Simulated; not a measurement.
```yaml
crystal:
  periodic: [false, false, false]
  atoms:
    - {symbol: Ta, position_ang: [-0.000287, 0.003670, -0.098795]}
    - {symbol: C, position_ang: [1.212744, -0.564845, 1.986598]}
    - {symbol: C, position_ang: [-0.151426, -0.834515, 2.251697]}
    - {symbol: C, position_ang: [-0.854779, 0.392074, 2.216671]}
    - {symbol: C, position_ang: [0.074503, 1.422643, 1.931055]}
    - {symbol: C, position_ang: [1.353747, 0.831238, 1.791659]}
    - {symbol: H, position_ang: [2.008483, -1.303876, 1.904237]}
    - {symbol: H, position_ang: [-0.590775, -1.819439, 2.402351]}
    - {symbol: H, position_ang: [-1.928804, 0.517304, 2.343849]}
    - {symbol: H, position_ang: [-0.158252, 2.479321, 1.809079]}
    - {symbol: H, position_ang: [2.276180, 1.353755, 1.542152]}
    - {symbol: O, position_ang: [1.689960, -0.154850, -1.029535]}
    - {symbol: C, position_ang: [2.599988, 0.662261, -1.676508]}
    - {symbol: H, position_ang: [3.044506, 0.139724, -2.541836]}
    - {symbol: H, position_ang: [3.425955, 0.954641, -0.999370]}
    - {symbol: H, position_ang: [2.106561, 1.584824, -2.033576]}
    - {symbol: O, position_ang: [-0.069497, 1.720238, -0.998061]}
    - {symbol: C, position_ang: [-1.021265, 2.678921, -1.300862]}
    - {symbol: H, position_ang: [-0.771164, 3.185144, -2.249734]}
    - {symbol: H, position_ang: [-1.075300, 3.453201, -0.510591]}
    - {symbol: H, position_ang: [-2.020614, 2.216412, -1.395123]}
    - {symbol: O, position_ang: [-1.906042, 0.015858, -0.473464]}
    - {symbol: C, position_ang: [-2.937002, -0.902408, -0.361424]}
    - {symbol: H, position_ang: [-2.587521, -1.915583, -0.633756]}
    - {symbol: H, position_ang: [-3.774226, -0.622979, -1.026100]}
    - {symbol: H, position_ang: [-3.330172, -0.946475, 0.674916]}
    - {symbol: O, position_ang: [-0.170370, -1.884554, -0.510648]}
    - {symbol: C, position_ang: [0.703363, -2.939802, -0.711700]}
    - {symbol: H, position_ang: [1.614621, -2.596975, -1.236100]}
    - {symbol: H, position_ang: [0.221692, -3.728729, -1.316404]}
    - {symbol: H, position_ang: [1.015171, -3.396197, 0.249353]}
basis:
  gaussian: {orbitals: def2-TZVP}
magnetization: {spin_polarized: true, initial_magnetization: 2}
hamiltonian: {xc: pbe0, dispersion: d4}
scf: {omitted_lower_state_checks: [starts]}
output: {orbitals: {seedname: orbitals}}
```

```sh
$ dft run in.yaml --threads 4 --pin off --events-out ev --progress --plain --max-ram 6963MiB
```

**Question.** Does this run fit into the memory that it is given?

**Answer.** No. It has 545 basis functions, and the program plans for 10 GiB where 7 GiB are given.

Time and hardware: the PBE0-D4/def2-TZVP single point behind this (31 atoms in its input) lasted 16 s of wall time on 4 threads of Arm Neoverse V2. The host was shared with other jobs. The program was a development build.
